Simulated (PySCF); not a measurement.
Ranking problems on computed properties.

All species are isolated and taken at one optimised geometry, non-relativistic unless stated; the electronic structure was computed with PySCF and density fitting.

The conformers computed, where there is a choice (atom-mapped SMILES and torsion angles):
- `[CH3:1][SiH2:2][NH:3][C:4](=[O:5])[SiH2:6][NH2:7]`: C1–Si2–N3–C4 68°, Si2–N3–C4–O5 -1°, N3–C4–Si6–N7 -165°, H–N7–Si6–C4 -20°, H–N7–Si6–C4 -167°
- `[CH2:1]=[C:2]([F:3])[C:4](=[O:5])[CH2:6][CH3:7]`: C1–C2–C4–O5 0°, C2–C4–C6–C7 180°
- `[CH2:1]=[N:2]/[C:3](=[CH:4]/[C:5](=[O:6])[S-:7])[O:8][CH3:9]`: C1–N2–C3–C4 180°, C3–C4–C5–O6 58°, N2–C3–O8–C9 129°
- `[CH2:1]=[CH:2]/[CH:3]=[N:4]\[NH:5][SiH3:6]`: C1–C2–C3–N4 180°, C3–N4–N5–Si6 180°
- `[CH3:1][C@@H:2]1[CH2:3][C@@H:4]1[C:5](=[O:6])[F:7]`: C3–C4–C5–O6 -25°
- `[H]/[N:8]=[CH:7]\[C:6]1=[CH:5][CH2:4][C@@H:3]1[NH:2][CH3:1]`: C1–N2–C3–C4 73°, C5–C6–C7–N8 172°
- `[CH3:1][S:2][CH2:3][P:4]([CH3:5])[SiH3:6]`: C1–S2–C3–P4 62°, S2–C3–P4–C5 168°
- `[CH3:1][CH2:2][C@@H:3]1[CH:4]=[C:5]([C:6]#[N:7])[C@H:8]1[F:9]`: C1–C2–C3–C4 173°
- `[CH2:1]=[CH:2][PH:3][CH2:4][CH2:5][O:6][CH3:7]`: C1–C2–P3–C4 -120°, C2–P3–C4–C5 -179°, P3–C4–C5–O6 -36°, C4–C5–O6–C7 174°

The conformers of `[H]/N=C1/C[C@@H](F)[C@H](C#C)C1` aren't listed.

**Question.** Rank by HOMO energy, lowest first (wB97X-D/def2-SVPD at GFN2-xTB geometries).
A. `c1cc(F)pc(p1)C`
B. `CC1=PC=C(F)P=C1`
C. `[H]/N=C1/C[C@@H](F)[C@H](C#C)C1`
D. `C[SiH2]NC(=O)[SiH2]N`

**Answer.** C (-9.30 eV), D (-9.16 eV), A (-8.88 eV), B (-8.70 eV).

**Question.** Give the two extremes of that set in hartree.

**Answer.** `[H]/N=C1/C[C@@H](F)[C@H](C#C)C1`: -0.342 Eh; `Cc1cpc(F)cp1`: -0.320 Eh.

**Question.** Rank by smallest rotational constant, highest first (GFN2-xTB).
A. `N(C)[C@H]1CC=C1/C=N\[H]`
B. `C[C@@H]1C[C@@H]1C(=O)F`
C. `C(/OC)(=C/C([S-])=O)N=C`
D. `C=C/C=N\N[SiH3]`
E. `C[C@@H]1CC[P@@]1(C)=O`
F. `C[SiH2]NC(=O)[SiH2]N`
G. `C(C)C(=O)C(=C)F`

**Answer.** B (1.753 GHz), E (1.693 GHz), G (1.377 GHz), A (1.136 GHz), D (1.008 GHz), F (0.760 GHz), C (0.684 GHz).

**Question.** Rank by lowest singlet excitation, highest first (TDDFT wB97X-D/def2-SVPD at GFN2-xTB geometries).
A. `C=CPCCOC`
B. `CSCP(C)[SiH3]`
C. `Cc1pccc(F)p1`
D. `C[C@@H]1CC[P@@]1(C)=O`
E. `CC[C@@H]1C=C(C#N)[C@H]1F`
F. `[H]/N=C1\C[C@H]([C@@H](C1)F)C#C`
G. `C[SiH2]NC(=O)[SiH2]N`

**Answer.** D (7.47 eV), E (5.98 eV), A (5.84 eV), B (5.38 eV), F (5.20 eV), G (4.91 eV), C (4.10 eV).

**Question.** By how much do the two ends of that ranking differ?

**Answer.** By 3.37 eV, between `C[C@@H]1CC[P@@]1(C)=O` and `Cc1pccc(F)p1`.

**Question.** Rank by static isotropic polarisability, lowest first (wB97X-D/def2-SVPD at GFN2-xTB geometries).
A. `[SiH3]P(CSC)C`
B. `C=C/C=N\N[SiH3]`
C. `C[SiH2]NC(=O)[SiH2]N`
D. `Cc1pccc(F)p1`
E. `[H]/N=C1/C[C@@H](F)[C@H](C#C)C1`
F. `CC[C@@H]1C=C(C#N)[C@H]1F`

**Answer.** E (83.5 au), F (86.2 au), B (90.3 au), C (95.0 au), D (107.6 au), A (112.2 au).

**Question.** Give the two extremes of that set as polarisability volumes in Å³.

**Answer.** `[H]/N=C1/C[C@@H](F)[C@H](C#C)C1`: 12.37 Å³; `CSCP(C)[SiH3]`: 16.62 Å³.

**Question.** Rank by dipole moment, lowest first (wB97X-D/def2-SVPD at GFN2-xTB geometries).
A. `CSCP(C)[SiH3]`
B. `C=CPCCOC`
C. `C[SiH2]NC(=O)[SiH2]N`
D. `C[C@@H]1CC[P@@]1(C)=O`
E. `Cc1pccc(F)p1`

**Answer.** E (1.25 D), A (1.48 D), B (2.01 D), C (2.21 D), D (4.42 D).

**Question.** By how much do the two ends of that ranking differ?

**Answer.** By 3.17 D, between `C[C@@H]1CC[P@@]1(C)=O` and `Cc1pccc(F)p1`.

**Question.** Rank by electronic spatial extent ⟨r²⟩ about the centre of nuclear charge, lowest first (wB97X-D/def2-SVPD at GFN2-xTB geometries).
A. `C=CPCCOC`
B. `C=C/C=N\N[SiH3]`
C. `CC[C@@H]1C=C(C#N)[C@H]1F`
D. `Cc1cpc(F)cp1`
E. `Cc1pccc(F)p1`
F. `C[C@@H]1CC[P@@]1(C)=O`

**Answer.** F (904 bohr²), B (1138 bohr²), E (1277 bohr²), D (1319 bohr²), A (1341 bohr²), C (1408 bohr²).

wB97X-D is run here without its empirical dispersion term; that term would change no orbital, density or response property at a fixed geometry.

Timing: 13 timed runs behind this (inputs of 13 to 18 atoms) took 39 s to 2.2 min of wall time each (median 76 s), on one thread of various Arm Neoverse and Intel Xeon processors (where recorded). Some hosts were shared with other jobs.
